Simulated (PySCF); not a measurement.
**Level dependence for SMILES [C@@H](CC)(C)Br, C$_{4}$H$_{9}$Br**

Geometry:
```
atom   x (Å)   y (Å)   z (Å)
  C1   1.871  -0.299   0.487
  C2   0.641  -0.175  -0.394
  C3  -0.648   0.154   0.338
  C4  -1.871   0.136  -0.553
 Br5  -0.512   1.924   1.198
  H6   1.739  -1.082   1.250
  H7   2.079   0.646   1.010
  H8   2.757  -0.560  -0.110
  H9   0.462  -1.131  -0.919
 H10   0.802   0.580  -1.181
 H11  -0.783  -0.529   1.191
 H12  -1.990  -0.867  -0.993
 H13  -1.769   0.862  -1.374
 H14  -2.783   0.377   0.010
```

Two-component X2C with spin–orbit coupling, PySCF, PBE0-D3(BJ)/def2-SVP geometry. At PBE/pcSseg-1 (x2c-TZVPall-2c with free s on Br), spin–orbit X2C: σ(Br, atom 5), ppm = 2395; σ(C3), ppm = 123.1; Vzz(Br, atom 5), au = 7.388.

**Question.** How do these values move with PBE0/pcJ-1 (dyall-v2z on Br), spin–orbit X2C; B3LYP/pcJ-1 (dyall-v2z on Br), spin–orbit X2C; BHandHLYP/pcJ-1 (dyall-v2z on Br), spin–orbit X2C; KT2/pcJ-1 (dyall-v2z on Br), spin–orbit X2C; PBE/pcJ-1 (dyall-v2z on Br), spin–orbit X2C?

**Answer.** 
```json
{"level": "PBE0/pcJ-1 (dyall-v2z on Br), spin–orbit X2C", "σ(Br, atom 5), ppm": "2494", "σ(C3), ppm": "130.3", "Vzz(Br, atom 5), au": "7.592", "basis functions": "281"}
{"level": "B3LYP/pcJ-1 (dyall-v2z on Br), spin–orbit X2C", "σ(Br, atom 5), ppm": "2434", "σ(C3), ppm": "123.8", "Vzz(Br, atom 5), au": "7.691", "basis functions": "281"}
{"level": "BHandHLYP/pcJ-1 (dyall-v2z on Br), spin–orbit X2C", "σ(Br, atom 5), ppm": "2551", "σ(C3), ppm": "132.3", "Vzz(Br, atom 5), au": "7.643", "basis functions": "281"}
{"level": "KT2/pcJ-1 (dyall-v2z on Br), spin–orbit X2C", "σ(Br, atom 5), ppm": "2450", "σ(C3), ppm": "130.2", "Vzz(Br, atom 5), au": "7.257", "basis functions": "281"}
{"level": "PBE/pcJ-1 (dyall-v2z on Br), spin–orbit X2C", "σ(Br, atom 5), ppm": "2390", "σ(C3), ppm": "122.7", "Vzz(Br, atom 5), au": "7.587", "basis functions": "281"}
```

σ(Br, atom 5), ppm: from 2390 (PBE/pcJ-1 (dyall-v2z on Br), spin–orbit X2C) to 2551 (BHandHLYP/pcJ-1 (dyall-v2z on Br), spin–orbit X2C). σ(C3), ppm: from 122.7 (PBE/pcJ-1 (dyall-v2z on Br), spin–orbit X2C) to 132.3 (BHandHLYP/pcJ-1 (dyall-v2z on Br), spin–orbit X2C). Vzz(Br, atom 5), au: from 7.257 (KT2/pcJ-1 (dyall-v2z on Br), spin–orbit X2C) to 7.691 (B3LYP/pcJ-1 (dyall-v2z on Br), spin–orbit X2C).

Timing: 6 timed runs behind this (inputs of 14 atoms) took 72 s to 3.4 min of wall time each (median 2.3 min), on one thread of various Arm Neoverse processors. Of these: PBE/pcJ-1 Br:dyall-v2z NMR shielding, 72 s; KT2/pcJ-1 Br:dyall-v2z NMR shielding, 74 s; B3LYP/pcJ-1 Br:dyall-v2z NMR shielding, 3.2 min; PBE0/pcJ-1 Br:dyall-v2z NMR shielding, 3.3 min; BHandHLYP/pcJ-1 Br:dyall-v2z NMR shielding, 3.4 min. The times give a sense of scale, and aren't a controlled comparison. The hosts were shared, so the times are rough.
